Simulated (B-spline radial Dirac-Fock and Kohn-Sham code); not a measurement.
Og: non-radiative channels of the N5 vacancy

System: the Og atom, [Rn] 5f14 6d10 7s2 7p6 (predicted ground configuration).

Level of theory: a relativistic independent-particle model: LDA orbitals of the hole state, radiative multipoles to third order, Auger rates from the Coulomb interaction with a continuum orbital, Dirac-Fock energies; a radial finite-basis atomic code. Kinetic energies are configuration averages from the vacuum level; the two-hole energies are estimated from single-hole states.

```
transition  kinetic energy (eV)  width (meV)  share (%)
   N5-N6O5                130.6          867       11.0
   N5-N7O4                133.4         1110       14.1
   N5-N7O5                177.1         1730       22.0
   N5-N7P1                347.4          294        3.7
   N5-N7P2                399.8          297        3.8
   N5-N7O6                410.3          253        3.2
   N5-N7O7                421.0          336        4.3
   N5-N7P3                478.1          208        2.6
   N5-N7P5                553.7          227        2.9
   N5-O5O7               1309.2          240        3.0
```

Coster-Kronig rates are the weakest part of this model and often come out 1.5 to 2.5 times too large. The listed channels hold 71 % of the non-radiative rate. Summed by principal shells, of 7.88 eV in all: NNO 56.3 %, NOO 20.1 %, NNP 17.2 %, NOP 4.2 %, NNQ 1.7 %, NOQ 0.3 %.

Values without a named source are computed, but for edge energies of neutral atoms, which are taken from tables.
